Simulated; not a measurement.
C5H5In, singlet, geometry from GFN2-xTB (such geometries of metal compounds can be far from the true shape) (all electrons, no relativity); B3LYP/STO-3G run with an electronic-structure code.

The program was given this input:
Input:
```yaml
crystal:
  periodic: [false, false, false]
  atoms:
    - {symbol: In, position_ang: [0.67888364, 0.06652861, -0.69612071]}
    - {symbol: C, position_ang: [-0.46143151, -1.12339563, 1.33101063]}
    - {symbol: C, position_ang: [-1.46846475, -0.97907176, 0.36270627]}
    - {symbol: C, position_ang: [-1.74447993, 0.39106146, 0.22447001]}
    - {symbol: C, position_ang: [-0.90803345, 1.09352650, 1.10733967]}
    - {symbol: C, position_ang: [-0.11506591, 0.15754054, 1.79121939]}
    - {symbol: H, position_ang: [-0.10797184, -2.05865723, 1.74028790]}
    - {symbol: H, position_ang: [-2.02090592, -1.78450338, -0.09907782]}
    - {symbol: H, position_ang: [-2.54521715, 0.81816594, -0.36166782]}
    - {symbol: H, position_ang: [-0.95632523, 2.15255020, 1.31540836]}
    - {symbol: H, position_ang: [0.54997521, 0.37457570, 2.61448844]}
basis:
  gaussian:
    orbitals: STO-3G
hamiltonian:
  xc: b3lyp
```

### Question
Predict the main parts of the log of this run.

### Answer

```
Functional definition: B3LYP
790 factors; integrals over basis functions are off by at most 7.2e-5 eV
mean field evaluation 1: about -159893.6317 eV, gradient 6.3e0 eV
mean field evaluation 2: about -159893.7251 eV, gradient 4.7e0 eV
mean field evaluation 4: about -159893.8316 eV, gradient 1.2e-1 eV
mean field evaluation 8: about -159893.7617 eV, gradient 2.2e-3 eV
mean field -159893.76165370 eV, -5875.9873608891 hartree, gradient 5.5e-5 eV, S^2 0.000000; 0 other end points of the search recorded, 0 dependent functions left out
reference -159893.76188049 eV, -5875.9873692237 hartree; 42, 42 occupied and 15, 15 virtual orbitals, 790 factors
Total energy: -159893.76188049 eV, -5875.9873692237 hartree
```
